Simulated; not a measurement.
The curium ion Cm40+, configuration [Kr] 4d10 4f10 (the NIST ground configuration).

Method: Dirac Kohn-Sham, LB94 model potential, spin-unpolarised, spherical densities, finite nucleus; open shells fill j = l - 1/2 first; Fermi nuclear charge, rms radius 5.8153 fm; computed with a radial shooting solver on a logarithmic mesh with Libxc functionals.

Energy parts (eV):
kinetic: 1044952.17
electron-nucleus: -2077902.05
Hartree: 216830.04
(The LB94 potential has no energy functional, so no total or exchange-correlation energy is given.)

Orbitals (lengths in bohr, moments of r in powers of bohr):
\begin{tabular}{lrrr}
orbital & occ. & eigenvalue (eV) & <r^2> \\ \hline
1s1/2 & 2 & -130288.4 & 0.0002313 \\
2s1/2 & 2 & -25990.80 & 0.003376 \\
2p1/2 & 2 & -25204.96 & 0.002296 \\
2p3/2 & 4 & -20427.45 & 0.003453 \\
3s1/2 & 2 & -7762.410 & 0.02176 \\
3p1/2 & 2 & -7394.453 & 0.01941 \\
3p3/2 & 4 & -6275.079 & 0.02534 \\
3d3/2 & 4 & -5686.258 & 0.01888 \\
3d5/2 & 6 & -5463.904 & 0.02044 \\
4s1/2 & 2 & -3043.404 & 0.09638 \\
4p1/2 & 2 & -2874.005 & 0.09472 \\
4p3/2 & 4 & -2557.845 & 0.1179 \\
4d3/2 & 4 & -2286.668 & 0.1130 \\
4d5/2 & 6 & -2227.015 & 0.1196 \\
4f5/2 & 6 & -1878.917 & 0.1028 \\
4f7/2 & 4 & -1861.537 & 0.1055 \\
\end{tabular}

The highest occupied level is 4f7/2 at -1861.5 eV. The density falls to 0.001 e/bohr^3 at r = 0.98 bohr.

Time and hardware: the calculation behind this took 0.15 s (wall time) on one thread (processor not recorded).
